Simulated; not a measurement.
Cost and result for the atomization energy of CH₆BClSi (`CB([SiH3])Cl`) (10 atoms, 9 bonds).

Cartesian coordinates in Å:
```
C 0.090 -1.191 1.056
B -0.047 0.285 0.593
Si -0.036 0.893 -1.340
Cl -0.243 1.554 1.794
H 0.901 -1.698 0.522
H -0.822 -1.722 0.750
H 0.218 -1.322 2.131
H -1.219 1.749 -1.626
H -0.034 -0.251 -2.295
H 1.191 1.703 -1.585
```

The species carries charge 0 and has multiplicity 1. Geometry: relaxed with PBE0-D4/def2-TZVP. Program: an electronic-structure code. All runs use 2 threads of a server CPU on a shared host. Times are those of one run each, without the atoms' runs, and a repeat can differ threefold. Electronic energies, without spin–orbit coupling; frozen cores. CCSD(T)/CBS adds CCSD(T) − MP2 in def2-TZVPP to the MP2 limit, and its time is that of the two runs behind it. T1 = 0.012. B3LYP takes the VWN-RPA correlation (the form of Gaussian; ORCA's B3LYP/G).

CCSD(T)/CBS is a level of theory with its own doubt, some kJ/mol a heavy atom from the limit and from the frozen cores, so smaller differences don't rank the functionals.

```csv
level,functions,wall time
LDA (SPW92)/def2-TZVPP,230,2.4 s
BLYP-D4/def2-TZVPP,230,2.9 s
CCSD(T)/def2-SVP,94,5.5 s
r2SCAN-D4/def2-TZVPP (with forces),230,8 s
r2SCANh-D4/def2-TZVPP,230,8.5 s
B3LYP-D4/def2-TZVPP (with forces),230,10 s
B2PLYP/def2-TZVPP,230,11 s
PBE-QIDH/def2-TZVPP,230,11 s
B97M-V/def2-TZVPP,230,13 s
ωB97M-V/def2-TZVPP (with forces),230,20 s
MP2/def2-QZVPP,434,53 s
CCSD(T)/def2-TZVPP,230,2.1 min
CCSD(T)/CBS(def2),–,3 min
```

(1) What atomization energy does each give, and how far from CCSD(T)/CBS? (An estimate is asked.)

Answers

(1) The program gave:
```json
{"level": "LDA (SPW92)/def2-TZVPP", "atomization (kJ/mol)": "3811.1", "difference from CCSD(T)/CBS": "414.4", "per bond": "46.0"}
{"level": "BLYP-D4/def2-TZVPP", "atomization (kJ/mol)": "3375.6", "difference from CCSD(T)/CBS": "-21.1", "per bond": "-2.3"}
{"level": "CCSD(T)/def2-SVP", "atomization (kJ/mol)": "3241.4", "difference from CCSD(T)/CBS": "-155.3", "per bond": "-17.3"}
{"level": "r2SCAN-D4/def2-TZVPP (with forces)", "atomization (kJ/mol)": "3426.9", "difference from CCSD(T)/CBS": "30.2", "per bond": "3.4"}
{"level": "r2SCANh-D4/def2-TZVPP", "atomization (kJ/mol)": "3415.5", "difference from CCSD(T)/CBS": "18.8", "per bond": "2.1"}
{"level": "B3LYP-D4/def2-TZVPP (with forces)", "atomization (kJ/mol)": "3406.6", "difference from CCSD(T)/CBS": "9.9", "per bond": "1.1"}
{"level": "B2PLYP/def2-TZVPP", "atomization (kJ/mol)": "3366.8", "difference from CCSD(T)/CBS": "-29.9", "per bond": "-3.3"}
{"level": "PBE-QIDH/def2-TZVPP", "atomization (kJ/mol)": "3395.8", "difference from CCSD(T)/CBS": "-0.9", "per bond": "-0.1"}
{"level": "B97M-V/def2-TZVPP", "atomization (kJ/mol)": "3438.8", "difference from CCSD(T)/CBS": "42.1", "per bond": "4.7"}
{"level": "ωB97M-V/def2-TZVPP (with forces)", "atomization (kJ/mol)": "3417.5", "difference from CCSD(T)/CBS": "20.8", "per bond": "2.3"}
{"level": "MP2/def2-QZVPP", "atomization (kJ/mol)": "3389.3", "difference from CCSD(T)/CBS": "-7.4", "per bond": "-0.8"}
{"level": "CCSD(T)/def2-TZVPP", "atomization (kJ/mol)": "3322.2", "difference from CCSD(T)/CBS": "-74.5", "per bond": "-8.3"}
{"level": "CCSD(T)/CBS(def2)", "atomization (kJ/mol)": "3396.7", "difference from CCSD(T)/CBS": "0.0", "per bond": "0.0"}
```

At CCSD(T), def2-SVP lies −155.3 kJ/mol from the extrapolated value and def2-TZVPP −74.5 kJ/mol: correlation converges slowly with the basis, and small sets miss more of it in the bonded molecule than in its fragments. Leaving LDA and LC-ωPBE aside and taking each functional with its dispersion term where it has one, the values, not all of them listed here, spread over 82.0 kJ/mol, from BHLYP-D4 to B97M-V. LDA lies +396.8 kJ/mol from PBE without D4, its usual overbinding. From r2SCAN to r2SCAN0 (25 % exact exchange), in def2-TZVPP and without D4, the atomization energy moves by −28.0 kJ/mol: exact exchange takes away binding that semilocal exchange gives to molecules.
